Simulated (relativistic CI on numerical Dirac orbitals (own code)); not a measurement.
Lr4+ (5f13) in a crystal field

Calculated by Dirac-Coulomb-Breit CI, separate exchange-only KLI orbitals for each configuration, model QED (radiative potential, 1s self-energy scaled to tabulated hydrogen-like ionisation energies), valence Slater integrals scaled by 0.75, one configuration in a parametric crystal field (own radial code).

Field parameters in Wybourne normalisation; cubic f-shell fields have B⁴₄ = √(5/14) B⁴₀ and B⁶₄ = −√(7/2) B⁶₀. The field is a parameter set, without covalency.

S is read from ⟨S²⟩ = S(S + 1).

Powder χT (cm³ K mol⁻¹) by Van Vleck's formula, with temperature-independent terms:

| Field | 2 K | 5 K | 10 K | 20 K | 50 K | 100 K | 200 K | 300 K |
| --- | --- | --- | --- | --- | --- | --- | --- | --- |
| C2v, B20 = -2060, B22 = 150, B40 = 1980, B42 = -1020, B44 = 620, B60 = 2520, B62 = 1330, B64 = -1710, B66 = 2280 cm⁻¹ | 1.6 | 1.6 | 1.61 | 1.62 | 1.65 | 1.7 | 1.8 | 1.9 |
| C2v, B20 = 1430, B22 = 1150, B40 = -1660, B42 = -890, B44 = -1290, B60 = -1180, B62 = 1130, B64 = -1400, B66 = -2430 cm⁻¹ | 0.615 | 0.627 | 0.647 | 0.686 | 0.804 | 1 | 1.38 | 1.68 |
| D3h, B20 = 1520, B40 = -1120, B60 = -2980, B66 = 650 cm⁻¹ | 0.385 | 0.402 | 0.43 | 0.486 | 0.654 | 0.933 | 1.46 | 1.86 |
| D4h, B20 = 3770, B40 = -2550, B44 = -2560, B60 = -70, B64 = -2780 cm⁻¹ | 0.95 | 0.957 | 0.97 | 0.995 | 1.07 | 1.2 | 1.44 | 1.66 |
| Oh, B40 = 6980, B60 = 2430 cm⁻¹ | 0.67 | 0.674 | 0.681 | 0.695 | 0.736 | 0.804 | 0.94 | 1.08 |
| Oh, B40 = -3250, B60 = 410 cm⁻¹ | 1.13 | 1.14 | 1.15 | 1.17 | 1.23 | 1.33 | 1.53 | 1.73 |

Task: For C2v, B20 = -2060, B22 = 150, B40 = 1980, B42 = -1020, B44 = 620, B60 = 2520, B62 = 1330, B64 = -1710, B66 = 2280 cm⁻¹: what effective moment follows at 300 K?

Result: μ_eff = √(8χT) = 3.89 μB. The LS value g√(J(J + 1)) of the free ion's ²F°7/2 level is 4.54 μB.
